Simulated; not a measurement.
Po XVIII, configuration [Kr] 4d10 4f14 5s2 5p5. Calculated with a radial shooting solver on a logarithmic mesh with Libxc functionals: scalar-relativistic Kohn-Sham, LDA (Slater exchange, VWN5 correlation), spin-polarised, spherical densities, finite nucleus; open shells are filled with parallel spins first (spin-orbit coupling, left out, can overturn this in heavy ions); Fermi nuclear charge, rms radius 5.5628 fm.

Normalised radial functions P(r) = r R(r), r in bohr:

r         5s down
0.00117    0.1254
0.00134    0.1373
0.001535   0.1498
0.001759   0.1630
0.002015   0.1767
0.002309   0.1907
0.002645   0.2048
0.003006   0.2178
0.003444   0.2310
0.003946   0.2430
0.004521   0.2531
0.005179   0.2604
0.005934   0.2640
0.006798   0.2626
0.007788   0.2551
0.008852   0.2412
0.01014    0.2177
0.01162    0.1842
0.01331    0.1395
0.01525    0.0833
0.01747    0.0160
0.02002   -0.0607
0.02293   -0.1436
0.02607   -0.2225
0.02986   -0.3004
0.03421   -0.3630
0.0392    -0.3993
0.04491   -0.3982
0.05145   -0.3503
0.05895   -0.2504
0.06753   -0.1009
0.07676    0.0734
0.08794    0.2709
0.1007     0.4458
0.1154     0.5562
0.1322     0.5625
0.1515     0.4405
0.1736     0.1937
0.1989    -0.1379
0.226     -0.4609
0.259     -0.7261
0.2967    -0.8235
0.3399    -0.6994
0.3894    -0.3584
0.4461     0.1323
0.5111     0.6602
0.5856     1.1016
0.6656     1.3503
0.7625     1.3971
0.8736     1.2423
1.001      0.9595
1.147      0.6430
1.314      0.3706
1.505      0.1812
1.724      0.0739
1.96       0.0263
2.245      0.0071
2.572      0.0015
2.947      0.0002

5s down: eigenvalue -501.29 eV, 4 radial nodes at r = 0.0180, 0.0729, 0.188, 0.431 bohr, <r> = 0.764 bohr, 90 % of the charge inside 1.07 bohr.

Timing: the calculation behind this took 0.25 s (wall time) on one thread (processor not recorded).
